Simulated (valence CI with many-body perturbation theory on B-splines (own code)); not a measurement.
**Energy levels of Hs XXXVIII**

Computed by relativistic CI+MBPT: three valence electrons over a frozen Dirac-Fock core [Xe] 4f14, radial functions for each j: 7 s, 7 p, 8 d, 6 f, 4 g, 1 h, with the one-electron correlation potential Σ1, the two-electron term Σ2, the three-electron term Σ3, Breit, model QED; selected CI, second order for the rest, scaled by the run's own slope (own B-spline code, finite nucleus).

The last digits are not significant, and no measured levels were compared; by estimate large intervals hold to a few tenths of a per cent, small ones and those within an open d or f shell to about a per cent. The list stops below the first excitations out of the core.

Levels 1 to 19 of 19, with energies above the lowest level, (5d3/2^3) J=3/2. "Leading %" is the weight of the configuration and term that name the level; weights of strongly mixed levels are sums over their largest components and can fall short. In the jj column 3d3/2^4 stands for four electrons in 3d with j = 3/2. Lifetimes count E1, E2, E3, M1 and M2 decay at the calculated energies, and are blank where another channel may lead or the interval is too uncertain; long ones can be off by a factor of two.

```tsv
No.	Configuration	Term	J	E (cm⁻¹)	Leading %	g	Lifetime	Leading jj
1	5d3	2D	3/2	0	41	0.750		5d3/2^3 (99 %)
2	5d3	4F	5/2	238830	80	1.063	3.31 μs	5d3/2^2 5d5/2 (100 %)
3	5d3	4P	3/2	251690	38	1.165	4.25 μs	5d3/2^2 5d5/2 (99 %)
4	5d3	4P	1/2	265370	56	1.793	11.2 μs	5d3/2^2 5d5/2 (100 %)
5	5d3	2H	9/2	265380	49	1.031	8990 s	5d3/2^2 5d5/2 (100 %)
6	5d3	2G	7/2	265570	50	1.037	1.05 ms	5d3/2^2 5d5/2 (99 %)
7	5d3	2D	5/2	322730	49	1.217	40.9 μs	5d3/2^2 5d5/2 (98 %)
8	5d3	4F	7/2	499590	71	1.139	1.91 μs	5d3/2 5d5/2^2 (99 %)
9	5d3	4F	9/2	513040	49	1.135	3.25 μs	5d3/2 5d5/2^2 (99 %)
10	5d3	4P	3/2	522160	40	1.106	1.72 μs	5d3/2 5d5/2^2 (100 %)
11	5d3	2P	1/2	529450	56	1.537	2.55 μs	5d3/2 5d5/2^2 (100 %)
12	5d3	4P	5/2	530480	47	1.331	3.01 μs	5d3/2 5d5/2^2 (98 %)
13	5d3	2H	11/2	536400	100	1.087	8.35 μs	5d3/2 5d5/2^2 (100 %)
14	5d3	2D	5/2	555260	44	1.080	5.21 μs	5d3/2 5d5/2^2 (99 %)
15	5d3	2F	7/2	555420	75	1.083	6.56 μs	5d3/2 5d5/2^2 (99 %)
16	5d3	2D	3/2	604170	84	0.860	3.67 μs	5d3/2 5d5/2^2 (98 %)
17	5d3	2G	9/2	773530	48	1.177	1.67 μs	5d5/2^3 (99 %)
18	5d3	2P	3/2	803440	45	1.167	1.61 μs	5d5/2^3 (99 %)
19	5d3	2D	5/2	828360	58	1.178	1.41 μs	5d5/2^3 (98 %)
```

The ionisation energy to 5d2 3F_2 of the next ion comes out as 1295.8 eV (NIST: 1294 ± 4 eV (theoretical)). All 19 levels together are meant to be complete up to 977920 cm⁻¹.

Cost: the run behind this took 62 s of wall time on one thread of Intel Xeon at 2.3 GHz. The host was shared with other jobs.
